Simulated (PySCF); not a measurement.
**Polarisability and C₆ of Fm⁷²⁺ (fermium, charge +72)**

[Ar] 3d10, closed-shell 1S. All numbers are calculated (PySCF 2.14, the non-relativistic Hamiltonian (point nucleus), in an uncontracted even-tempered set (16 s from 24 bohr⁻², ratio 2.5; 10 p from 31 bohr⁻², ratio 2.5; 7 d from 31 bohr⁻², ratio 2.5; 4 f from 120 bohr⁻², ratio 2.7; 3 g from 190 bohr⁻², ratio 2.7)). Coupled (time-dependent) response in atomic units; α is the mean over directions.

```tsv
method	mean α (bohr³)	C₆ (like pair)	S(−4)
UHF	0.0003755	2.556e-05	7.274e-09
PBE0	0.0003771	2.568e-05	7.371e-09
```

S(−4) is the Cauchy moment in α(ω) = α(0) + S(−4) ω² + …

α(iu) at UHF:

| u (hartree) | α(iu) (bohr³) |
| --- | --- |
| 0 | 0.0003755 |
| 20.0 | 0.0003727 |
| 40.0 | 0.0003643 |
| 80.0 | 0.0003350 |
| 120 | 0.0002965 |
| 160 | 0.0002567 |
| 200 | 0.0002200 |
| 300 | 0.0001492 |
| 400 | 0.0001042 |
| 600 | 5.709e-05 |
| 1000 | 2.406e-05 |

For an ion, C₆ is the dispersion term alone; charge-induced terms of lower order in 1/R come first.

A non-relativistic calculation at this Z misses sizeable relativistic shifts. Spin-orbit coupling, which splits the p, d and f shells strongly at this Z, is absent.
